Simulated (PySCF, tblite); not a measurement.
Isomers of C4H14N2Si. Calculated harmonic vibrations of the isolated species, GFN2-xTB (tblite), most abundant isotopes, no scaling. This tight-binding method is rough: wavenumbers can miss measured ones by several per cent, in bad cases by 10 to 20. Modes of hydrogen on silicon can be 10 to 20 % off. One conformer each.

Electronic energies: PBE0/pcSseg-1 single points on the GFN2-xTB geometries (PySCF, gas phase).

```tsv
SMILES	electronic energy, lowest = 0 (kJ/mol)
CC(C)(C)NN[SiH3]	0.0
CC(C)N(C)N[SiH3]	10.2
CCCN([SiH3])NC	33.7
CCCN(C)N[SiH3]	14.1
```

Task: How do GFN2-xTB zero-point energies change the relative energies?

Result: 
```
          SMILES  ZPE (kJ/mol)  of it from modes above 1550 cm⁻¹  electronic (kJ/mol)  with ZPE, lowest = 0 (kJ/mol)  lowest mode (cm⁻¹)  rings
CC(C)(C)NN[SiH3]         462.7                             243.8                  0.0                            0.0                  62      0
CC(C)N(C)N[SiH3]         460.7                             239.3                 10.2                            8.2                  58      0
  CCCN(C)N[SiH3]         461.6                             237.4                 14.1                           13.1                  56      0
  CCCN([SiH3])NC         464.1                             238.4                 33.7                           35.1                  47      0
```

The zero-point energies span 3.4 kJ/mol, from `CC(C)N(C)N[SiH3]` to `CCCN([SiH3])NC`. The order is unchanged.

Task: And how do the electronic energies of GFN2-xTB itself compare?

Result: `CC(C)(C)NN[SiH3]` 5.9; `CC(C)N(C)N[SiH3]` 0.0; `CCCN(C)N[SiH3]` 4.2; `CCCN([SiH3])NC` 11.0 kJ/mol, lowest = 0. Against the energies above, taken from the same isomer `CC(C)(C)NN[SiH3]`, the largest difference is 28.6 kJ/mol.

Task: What do entropy and thermal enthalpy add at 298.15 K and 1 bar (rigid rotor, harmonic oscillator, one conformer each)?

Result: 
| SMILES | point group | symmetry number | S (J/(mol K)) | H − H(0) (kJ/mol) | ZPE + H − H(0) − TS (kJ/mol) |
| --- | --- | --- | --- | --- | --- |
| CC(C)(C)NN[SiH3] | C1 | 1 | 412.9 | 30.60 | 370.1 |
| CC(C)N(C)N[SiH3] | C1 | 1 | 417.1 | 30.76 | 367.1 |
| CCCN(C)N[SiH3] | C1 | 1 | 421.3 | 30.57 | 366.6 |
| CCCN([SiH3])NC | C1 | 1 | 421.1 | 30.50 | 369.0 |

Wall-clock times with 21 atoms in the input, where recorded: PBE0/pcSseg-1 NMR shielding in PySCF (4 runs), 27 s to 2.2 min each. They ran on one thread of various Intel Xeon processors (where recorded). The times give a sense of scale. Some hosts were shared with other jobs, which can slow a run.
